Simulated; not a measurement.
Born–Oppenheimer molecular dynamics of BClH₄O₂ (8 atoms, charge 0, multiplicity 1). It starts at the highest image of a converged band. Of that band: Neighbouring images differ by up to 1.5 eV, so the band resolves the path poorly. A vibrational analysis at the climbing image gives one clearly imaginary mode, 1377i cm⁻¹: a first-order saddle point.

The calculation used RKS PBE0/def2-SVP.

```
ensemble                      : NVE (velocity Verlet)
time step                     : 0.5 fs
steps asked                   : 200
starting velocities drawn for : 300 K
seed                          : 11014
```

First frame:

```xyz
8
Properties=species:S:1:pos:R:3
B -0.023 0.220 0.207
H -0.238 -0.324 1.462
Cl 1.510 -0.560 -0.396
O -1.146 0.199 -0.571
H -1.173 -0.559 -1.159
O 0.227 1.619 0.803
H 1.171 1.823 0.757
H 0.010 0.699 1.588
```

(1) What does the run give?

(2) What happens to the structure?

(3) How do temperature and energy run in time?

Results:

(1) The run went to its last step.

* steps done: 200
* time covered: 100 fs
* mean temperature over the second half: 867 K
* spread of the potential energy over the second half: 17.7 meV per atom
* mean potential energy of the second half above the start: -54.9 meV per atom

The conserved energy stayed within 0.28 meV per atom of its start (net change 0.16 meV per atom), so the integration is sound. The kinetic energy rose, since the run started high on the potential surface and went downhill. It ends in pieces (BClH2O + H2O), so much of that is their flight and rotation, not heat. A run of 0.1 ps of so small a system gives no equilibrium averages. The orbitals stay closed-shell, which can raise the energy where a bond breaks towards radicals; this wasn't checked here.

(2) Between its relaxed ends the band would form H2–H8 and break B1–H2, O6–H8. These pairs go: H2–H8 1.06 → 3.51 Å, B1–H2 1.38 → 1.20 Å, O6–H8 1.23 → 1.01 Å. In the last frame they stand as before the step (other bonds may differ from the relaxed reactants and products). Also parted: B1–O6 1.54 → 3.53 Å. It ends as BClH2O + H2O. Pairs count as bonded within 1.25 times the sum of covalent radii (0.12 Å more for H–H). Another seed would give other details.

(3) 
| time (fs) | T (K) | potential energy less start (eV) | conserved less start (meV/atom) |
| --- | --- | --- | --- |
| 0.0 | 300 | 0.000 | 0.00 |
| 8.0 | 126 | 0.135 | 0.08 |
| 16.0 | 497 | -0.152 | 0.17 |
| 24.0 | 1125 | -0.639 | 0.17 |
| 32.0 | 1007 | -0.547 | 0.13 |
| 40.0 | 729 | -0.332 | 0.11 |
| 48.0 | 877 | -0.447 | 0.10 |
| 56.0 | 1035 | -0.570 | 0.02 |
| 64.0 | 978 | -0.526 | -0.01 |
| 72.0 | 735 | -0.337 | 0.04 |
| 80.0 | 705 | -0.314 | 0.07 |
| 88.0 | 1190 | -0.691 | 0.00 |
| 96.0 | 529 | -0.175 | 0.26 |

Time of the run: 9.1 min on 1 thread of Arm Neoverse V1, on a shared host, peak memory 0.14 GiB.
